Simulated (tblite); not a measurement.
Isomers of C3H8GeSi. Calculated harmonic vibrations of the isolated species, GFN2-xTB (tblite), most abundant isotopes, no scaling. This tight-binding method is rough: wavenumbers can miss measured ones by several per cent, in bad cases by 10 to 20. Modes of hydrogen on germanium and silicon can be 10 to 20 % off. One conformer each.

Electronic energies: GFN2-xTB at the same geometries; isomer energies are rough at this level and their order can be wrong.

```
                  SMILES  electronic energy, lowest = 0 (kJ/mol)
  [CH3][GeH2][C]#C[SiH3]                                    46.4
C#[C][Ge@H]([CH3])[SiH3]                                    46.7
      CC#[C][GeH2][SiH3]                                     0.0
 C#C[C@@H]([SiH3])[GeH3]                                    65.0
  C#[C][GeH2][CH2][SiH3]                                    81.0
```

How do GFN2-xTB zero-point energies change the relative energies?

| SMILES | ZPE (kJ/mol) | of it from modes above 1550 cm⁻¹ | electronic (kJ/mol) | with ZPE, lowest = 0 (kJ/mol) | lowest mode (cm⁻¹) | rings |
| --- | --- | --- | --- | --- | --- | --- |
| CC#[C][GeH2][SiH3] | 220.9 | 130.9 | 0.0 | 0.0 | 13 | 0 |
| [CH3][GeH2][C]#C[SiH3] | 218.7 | 131.4 | 46.4 | 44.2 | 17 | 0 |
| C#[C][Ge@H]([CH3])[SiH3] | 222.8 | 138.5 | 46.7 | 48.6 | 13i | 0 |
| C#C[C@@H]([SiH3])[GeH3] | 211.5 | 127.8 | 65.0 | 55.6 | 103 | 0 |
| C#[C][GeH2][CH2][SiH3] | 217.5 | 132.2 | 81.0 | 77.6 | 46 | 0 |

The zero-point energies span 11.3 kJ/mol, from `C#C[C@@H]([SiH3])[GeH3]` to `C#[C][Ge@H]([CH3])[SiH3]`. Slightly imaginary modes are left out of the zero-point energy: `C#[C][Ge@H]([CH3])[SiH3]` 13.3i cm⁻¹. The order is unchanged.

Cost: 5 timed runs behind this (GFN2-xTB harmonic vibrations; inputs of 13 atoms) needed 0.27 to 0.36 s of wall time each (median 0.35 s), on one thread of Arm Neoverse V1 or Arm Neoverse V2. The hosts were shared with other jobs.
